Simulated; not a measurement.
Reactions of `C[SiH2][Ga]([F])[Cl]`.

Calculated with an electronic-structure code (gas phase, PBE0-D4/def2-TZVP geometries, no zero-point term in ΔE). CBS: MP2 limit from def2 TZ/QZ plus the TZ coupled-cluster correction, frozen cores. This one scheme is used for every species. Functionals use def2-TZVPP. No spin–orbit coupling; open shells (•) take unrestricted orbitals. def2 core potentials past Kr. For Ga, Sn outer-core shells are correlated without core-valence functions, which leaves a few kJ/mol of doubt a bond. Scalar relativity is left out up to krypton. Each species was taken in one conformer, which may not be the lowest.

| reaction | CCSD(T)/CBS(def2) (kcal/mol) |
| --- | --- |
| `C[SiH2][Ga]([F])[Cl]` + `CCO` → `CC[O][Ga]([F])[Cl]` + `C[SiH3]` | ? |
| `C[SiH2][Ga]([F])[Cl]` + H₂S → `[F][Ga]([SH])[Cl]` + `C[SiH3]` | -12.5 |
| `C[SiH2][Ga]([F])[Cl]` + `F[SiH2][SnH3]` → `[CH3][SnH2][SiH2]F` + `[F][Ga]([SiH3])[Cl]` | 3.1 |
| `C[SiH2][Ga]([F])[Cl]` → `[F][Ga][Cl]`• + `C[SiH2]`• | 77.0 |
| `C[SiH2][Ga]([F])[Cl]` → `[F][GaH][Cl]` + `C[SiH]` | ? |
| `C[SiH2][Ga]([F])[Cl]` + `O[SiH3]` → `C[SiH2]O[SiH3]` + `[F][GaH][Cl]` | -19.3 |
| `C[SiH2][Ga]([F])[Cl]` + `[OH][SnH2][F]` → `[CH3][SnH]([OH])[F]` + `[F][Ga]([SiH3])[Cl]` | ? |
| `C[SiH2][Ga]([F])[Cl]` + H₂ → `C[SiH2][GaH][Cl]` + H–F | 18.9 |
| `C[SiH2][Ga]([F])[Cl]` + `[NH2][SnH3]` → `C[SiH2][NH][SnH3]` + `[F][GaH][Cl]` | -7.9 |
| `C[SiH2][Ga]([F])[Cl]` + `CC(C)(C)O` → `CC(C)(C)[O][Ga]([F])[Cl]` + `C[SiH3]` | -4.8 |

Q: Fill in the missing values. (Best estimate.)

A: Computed: `C[SiH2][Ga]([F])[Cl]` + `CCO` → `CC[O][Ga]([F])[Cl]` + `C[SiH3]`: -3.7 kcal/mol; `C[SiH2][Ga]([F])[Cl]` → `[F][GaH][Cl]` + `C[SiH]`: +63.8 kcal/mol; `C[SiH2][Ga]([F])[Cl]` + `[OH][SnH2][F]` → `[CH3][SnH]([OH])[F]` + `[F][Ga]([SiH3])[Cl]`: -0.2 kcal/mol.

Largest T1 diagnostic: 0.016, for `[F][Ga][Cl]`•.

Wall-clock times of runs on species here (2 to 17 atoms): PBE0-D4/def2-TZVPP single point (24 runs), 0.05 to 9.5 s each on 2 to 4 threads, plus one NVIDIA H100 GPU for 2 of the runs; PBE0-D4/def2-TZVP vibrational analysis (20 runs), 0.15 s to 6.1 min each on 2 to 4 threads, plus one NVIDIA H100 GPU for 2 of the runs. They ran on various AMD EPYC, Arm Neoverse and Intel Xeon processors (where recorded). Some hosts and some GPUs were shared, and the program was a development build.
